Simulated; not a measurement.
`C=CB(Cl)Cl` + `C[SiH2]Br` → `CB(Cl)Cl` + `C=C[SiH2]Br`  (redistribution)

Computed with an electronic-structure code on PBE0-D4/def2-TZVP structures; ΔE is electronic, products minus reactants. CCSD(T)/CBS adds triple-zeta CCSD(T) − MP2 to the extrapolated MP2 energy (def2 sets, frozen cores). For Br outer-core shells are correlated without core-valence functions, which leaves a few kJ/mol of doubt a bond. Scalar relativity is left out up to krypton. One conformer a species, not always the lowest.

`C=CB(Cl)Cl`:

Cartesian coordinates in Å:
```
C -0.015 0.129 -1.314
C -0.310 0.469 -0.058
B 0.159 -0.332 1.166
Cl -0.279 0.197 2.776
Cl 1.132 -1.781 1.013
H -0.358 0.710 -2.164
H 0.582 -0.751 -1.533
H -0.912 1.358 0.114
```

`C[SiH2]Br`:

Cartesian coordinates in Å:
```
C 0.928 0.306 -0.296
Si -0.820 -0.190 0.089
Br -0.903 -1.142 2.102
H 0.973 0.773 -1.284
H 1.586 -0.565 -0.295
H 1.299 1.020 0.441
H -1.335 -1.185 -0.883
H -1.728 0.983 0.126
```

`CB(Cl)Cl`:

```xyz
7

C    -0.038   -0.734   -0.182
B    -0.007    0.768    0.205
Cl    0.459    1.280    1.813
Cl   -0.388    2.014   -0.964
H     0.959   -1.002   -0.556
H    -0.240   -1.382    0.672
H    -0.744   -0.944   -0.987
```

`C=C[SiH2]Br`:

Z-matrix (Å, degrees):
```
Si
C 1 1.848
Br 1 2.229 2 110.1
H 1 1.482 2 112.1 3 117.9
H 1 1.482 2 109.5 3 -118.7
C 2 1.330 1 121.7 3 117.7
H 2 1.088 1 119.3 3 -62.5
H 6 1.087 2 121.7 1 -0.8
H 6 1.086 2 122.2 1 179.3
```

```csv
species,CCSD(T)/def2-TZVPP energy (Eh)
`C=CB(Cl)Cl`,-1022.18246
`C[SiH2]Br`,-2902.85460
`CB(Cl)Cl`,-984.17300
`C=C[SiH2]Br`,-2940.85821
```

(1) Work out ΔE.

(2) What do rigid-rotor, harmonic-oscillator terms from PBE0-D4/def2-TZVP frequencies (298.15 K, 1 bar) make of the CCSD(T)/CBS value? (Best estimate.)

Largest T1 diagnostic among the species: 0.012.

Answers

(1) ΔE = (-984.17300) + (-2940.85821) − (-1022.18246) − (-2902.85460) = 0.00585 Eh = +3.7 kcal/mol. CCSD(T)/CBS gives +3.6 kcal/mol.

(2) The calculation gave: ΔZPE = -0.3 kcal/mol, ΔH = +3.5 kcal/mol, ΔS = 14 J/(mol·K), ΔG = +2.5 kcal/mol. Modes under 50 cm⁻¹ make the entropy rough.

Leaving LDA and LC-ωPBE aside and taking each functional with its dispersion term where it has one, the values, not all of them listed here, spread over 0.7 kcal/mol, from ωB97X-V to B97M-V.

Wall times of runs on species here (7 to 9 atoms): LC-wPBE/def2-TZVPP single point (2 runs), 1.5 to 1.9 s each on 4 threads; PBE0-D4/def2-TZVPP single point (4 runs), 1.2 to 2.3 s each on 2 to 4 threads; wB97X-V/def2-TZVPP single point (4 runs), 3.2 to 6 s each on 2 to 4 threads; PBE0-D4/def2-TZVP relaxation (4 runs), 7.5 to 51 s each on 2 to 4 threads; CCSD(T)/def2-TZVPP single point (4 runs), 24 to 61 s each on 2 to 4 threads; PBE0-D4/def2-TZVP vibrational analysis (4 runs), 42 to 90 s each on 2 to 4 threads. They ran on Arm Neoverse V1 or Intel Xeon at 2.6 GHz (where recorded). Some hosts were shared, so the times are rough. The program was a development build.
